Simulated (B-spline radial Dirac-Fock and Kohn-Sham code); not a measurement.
**How the binding energies of Es⁴¹⁺ add up**

System: the Es⁴¹⁺ ion, configuration [Kr] 4d10 4f12; nuclear rms radius 5.8505 fm (A = 252).

Input of the calculation (task.json; shells as n, l, electrons):

```json
{"items": [{
  "Z": 99,
  "q": 41,
  "cfg": [[1, 0, 2], [2, 0, 2], [2, 1, 6], [3, 0, 2], [3, 1, 6], [3, 2, 10], [4, 0, 2], [4, 1, 6], [4, 2, 10], [4, 3, 12]],
  "A": 252,
  "rrms": 5.8505,
  "do": ["binding"]
}]}
```

Command: `python xray_run.py task.json out`

Calculated with a B-spline atomic structure program, using relaxed Dirac-Fock hole states (ΔSCF) with Breit and QED corrections and a finite nucleus. Correlation and solid-state effects are left out. Energies are counted from the vacuum level.

All terms are in eV, carry their sign (relaxation lowers the binding energy) and add up to the binding energy; ⟨r⟩ is the mean radius of the orbital in the initial state.

```csv
subshell,−ε (Koopmans),relaxation,Breit,QED,binding energy,⟨r⟩ (bohr)
K (1s),141021.0,-89.28,-621.32,-333.88,139976.5,0.012
L1 (2s),28534.4,-45.43,-80.92,-58.19,28349.8,0.050
L2 (2p1/2),27619.7,-51.63,-133.92,-6.92,27427.2,0.040
L3 (2p3/2),22059.6,-44.18,-67.28,-8.20,21939.9,0.051
M1 (3s),8555.4,-19.15,-17.29,-13.77,8505.2,0.131
M2 (3p1/2),8138.7,-20.77,-28.53,-2.13,8087.3,0.123
M3 (3p3/2),6813.6,-17.15,-13.72,-2.36,6780.4,0.142
M4 (3d3/2),6172.5,-20.61,-12.73,0.79,6139.9,0.122
M5 (3d5/2),5917.1,-19.44,-8.72,0.18,5889.1,0.128
N1 (4s),3332.4,-4.06,-4.91,-3.96,3319.5,0.279
N2 (4p1/2),3138.8,-4.30,-7.85,-0.58,3126.1,0.276
N3 (4p3/2),2760.2,-3.13,-3.57,-0.68,2752.8,0.310
N4 (4d3/2),2456.0,-3.53,-3.04,0.19,2449.6,0.301
N5 (4d5/2),2386.2,-3.17,-1.97,0.03,2381.1,0.311
"N6,7 (4f)",1986.2,-3.92,-0.72,0.15,1981.7,0.293
```

For the deepest level, K (1s), the Breit terms make up -0.444 % of the binding energy, QED -0.239 % and orbital relaxation -0.064 %.

Going to the tabulated ground configuration of the next ion removes an electron from N6,7 (4f), computed at 1981.7 eV. NIST lists 1870 ± 90 eV as the ionisation energy of this species (theoretical), -111.72 eV from the computed value. Where a p, d or f shell is open in either ion the computed value averages over both j values and all terms, while the table refers to the lowest levels; that difference holds spin-orbit splitting (largest in heavy or highly charged ions), term energies where several electrons share open shells, and correlation, and it can reach 10 % or more.
